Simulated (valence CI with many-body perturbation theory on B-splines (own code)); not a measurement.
Results of a calculation; reference values are marked as such.
## Energy levels of Bh⁹⁴⁺

Level of theory: valence CI with perturbative core correlation (CI+MBPT): three valence electrons over a frozen Dirac-Fock core [Ne], radial functions for each j: 11 s, 11 p, 10 d, 8 f, 5 g, 2 h, with the one-electron correlation potential Σ1, the two-electron term Σ2, the three-electron term Σ3, Breit, model QED; selected CI, second order for the rest, scaled by the run's own slope (own B-spline code, finite nucleus).

The last digits are not significant, and no measured levels were compared; by estimate large intervals hold to a few tenths of a per cent, small ones and those within an open d or f shell to about a per cent.

Levels 136 to 174 of 174, with energies above the lowest level, (3s^2 3p1/2) J=1/2. "Leading %" is the weight of the configuration and term that name the level; weights of strongly mixed levels are sums over their largest components and can fall short. In the jj column 3d3/2^4 stands for four electrons in 3d with j = 3/2.

| No. | Configuration | Term | J | E (× 10³ cm⁻¹) | Leading % | Leading jj | Second component |
| --- | --- | --- | --- | --- | --- | --- | --- |
| 136 | 3d³ | ²G | 7/2 | 73629 | 51 | 3d3/2^2 3d5/2 (100 %) | 26 % 3d³ ²F |
| 137 | 3d³ | ⁴P | 1/2 | 73667 | 55 | 3d3/2^2 3d5/2 (100 %) | 46 % 3d³ ²P |
| 138 | 3s²4d | ²D | 3/2 | 73792 | 99 | 3s^2 4d3/2 (99 %) |  |
| 139 | 3d³ | ²D | 5/2 | 74018 | 55 | 3d3/2^2 3d5/2 (100 %) | 25 % 3d³ ²F |
| 140 | 3p3d² | ⁴G° | 11/2 | 74054 | 75 | 3p3/2 3d5/2^2 (100 %) | 25 % 3p3d² ²H° |
| 141 | 3p3d² | ²D° | 5/2 | 74220 | 52 | 3p3/2 3d5/2^2 (100 %) | 20 % 3p3d² ⁴P° |
| 142 | 3p3d² | ²F° | 7/2 | 74243 | 50 | 3p3/2 3d5/2^2 (100 %) | 41 % 3p3d² ⁴D° |
| 143 | 3p3d² | ⁴F° | 9/2 | 74281 | 54 | 3p3/2 3d5/2^2 (100 %) | 40 % 3p3d² ²G° |
| 144 | 3p3d² | ²P° | 1/2 | 74483 | 63 | 3p3/2 3d5/2^2 (100 %) | 23 % 3p3d² ²S° |
| 145 | 3p3d² | ²F° | 7/2 | 74658 | 50 | 3p3/2 3d5/2^2 (100 %) | 31 % 3p3d² ⁴D° |
| 146 | 3p3d² | ²D° | 5/2 | 74708 | 59 | 3p3/2 3d5/2^2 (100 %) | 15 % 3p3d² ²F° |
| 147 | 3p3d² | ²P° | 3/2 | 74715 | 65 | 3p3/2 3d5/2^2 (100 %) | 11 % 3p3d² ²D° |
| 148 | 3s3p4p | ⁴P | 3/2 | 74835 | 33 | 3s 3p1/2 4p3/2 (100 %) | 26 % 3s3p4p ⁴D |
| 149 | 3p3d² | ²P° | 3/2 | 74875 | 50 | 3p3/2 3d5/2^2 (99 %) | 29 % 3p3d² ²D° |
| 150 | 3s3p4p | ²D | 5/2 | 74994 | 38 | 3s 3p1/2 4p3/2 (88 %) | 36 % 3s3p4p ⁴D |
| 151 | 3s3p4p | ²D | 3/2 | 75076 | 44 | 3s 3p1/2 4p3/2 (100 %) | 26 % 3s3p4p ²P |
| 152 | 3s3p4p | ²P | 1/2 | 75093 | 45 | 3s 3p1/2 4p3/2 (100 %) | 21 % 3s3p4p ²S |
| 153 | 3s²4d | ²D | 5/2 | 75374 | 88 | 3s^2 4d5/2 (88 %) | 5 % 3s3p4p ⁴D |
| 154 | 3s3p4d | ⁴F° | 3/2 | 75906 | 53 | 3s 3p1/2 4d3/2 (100 %) | 16 % 3s3p4d ²D° |
| 155 | 3s²4f | ²F° | 5/2 | 75948 | 81 | 3s^2 4f5/2 (81 %) | 6 % 3s3p4d ⁴F° |
| 156 | 3s3p4d | ²D° | 3/2 | 76139 | 28 | 3s 3p1/2 4d3/2 (100 %) | 22 % 3s3p4d ⁴F° |
| 157 | 3s3p4d | ⁴F° | 5/2 | 76148 | 28 | 3s 3p1/2 4d3/2 (81 %) | 24 % 3s3p4d ²F° |
| 158 | 3s3p4d | ⁴D° | 1/2 | 76154 | 52 | 3s 3p1/2 4d3/2 (100 %) | 43 % 3s3p4d ²P° |
| 159 | 3s²4f | ²F° | 7/2 | 76643 | 99 | 3s^2 4f7/2 (99 %) |  |
| 160 | 3d³ | ⁴F | 7/2 | 77071 | 74 | 3d3/2 3d5/2^2 (100 %) | 24 % 3d³ ²G |
| 161 | 3d³ | ⁴F | 9/2 | 77122 | 46 | 3d3/2 3d5/2^2 (100 %) | 39 % 3d³ ²H |
| 162 | 3d³ | ²H | 11/2 | 77220 | 100 | 3d3/2 3d5/2^2 (100 %) |  |
| 163 | 3d³ | ⁴P | 3/2 | 77235 | 39 | 3d3/2 3d5/2^2 (100 %) | 35 % 3d³ ²D |
| 164 | 3d³ | ⁴P | 5/2 | 77269 | 46 | 3d3/2 3d5/2^2 (100 %) | 34 % 3d³ ²D |
| 165 | 3d³ | ²P | 1/2 | 77274 | 55 | 3d3/2 3d5/2^2 (100 %) | 46 % 3d³ ⁴P |
| 166 | 3d³ | ²F | 7/2 | 77381 | 72 | 3d3/2 3d5/2^2 (100 %) | 25 % 3d³ ²G |
| 167 | 3d³ | ²F | 5/2 | 77416 | 50 | 3d3/2 3d5/2^2 (100 %) | 34 % 3d³ ²D |
| 168 | 3s3p4d | ⁴D° | 5/2 | 77449 | 27 | 3s 3p1/2 4d5/2 (100 %) | 23 % 3s3p4d ²F° |
| 169 | 3s3p4d | ²D° | 3/2 | 77522 | 15 | 3s 3p1/2 4d5/2 (54 %) | 15 % 3p²4p ²P° |
| 170 | 3s3p4d | ²F° | 7/2 | 77664 | 43 | 3s 3p1/2 4d5/2 (99 %) | 34 % 3s3p4d ⁴F° |
| 171 | 3s3p4d | ²F° | 5/2 | 77676 | 33 | 3s 3p1/2 4d5/2 (100 %) | 30 % 3s3p4d ²D° |
| 172 | 3d³ | ²D | 3/2 | 77725 | 86 | 3d3/2 3d5/2^2 (100 %) | 10 % 3d³ ²P |
| 173 | 3p²4p | ²P° | 3/2 | 77868 | 17 | 3p1/2^2 4p3/2 (53 %) | 14 % 3s3p4d ²D° |
| 174 | 3s3p4f | ⁴G | 5/2 | 78062 | 61 | 3s 3p1/2 4f5/2 (100 %) | 14 % 3s3p4f ⁴F |

Timing: the run behind this took 82 s of wall time on one thread of Arm Neoverse V1. The host was shared, so the time is rough.
